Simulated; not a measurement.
Coulomb parameter of the 4f shell of the ytterbium ion Yb2+ in the model configuration [Xe] 4f12.5 5d1.5, as a second difference U = [E(n + 1) + E(n - 1) - 2 E(n)] / (1)^2 with all orbitals relaxed. "Bare": the charge of the atom changes with n. "Screened": the 5d shell takes up the change at fixed total charge, which measures U(4f,4f) + U(5d,5d) - 2 U(4f,5d). Method: Dirac Kohn-Sham, BLYP, spin-unpolarised, spherical densities, finite nucleus; open shells are shared between the two j in proportion to 2j + 1; Fermi nuclear charge, rms radius 5.3108 fm; computed with a radial shooting solver on a logarithmic mesh with Libxc functionals. Estimate both.

Answer. U(bare) = 18.241 eV, U(screened by 5d) = 5.719 eV.

Run times: 5 timed runs behind this needed 0.18 to 0.2 s of wall time each (median 0.19 s), on one thread (processor not recorded).
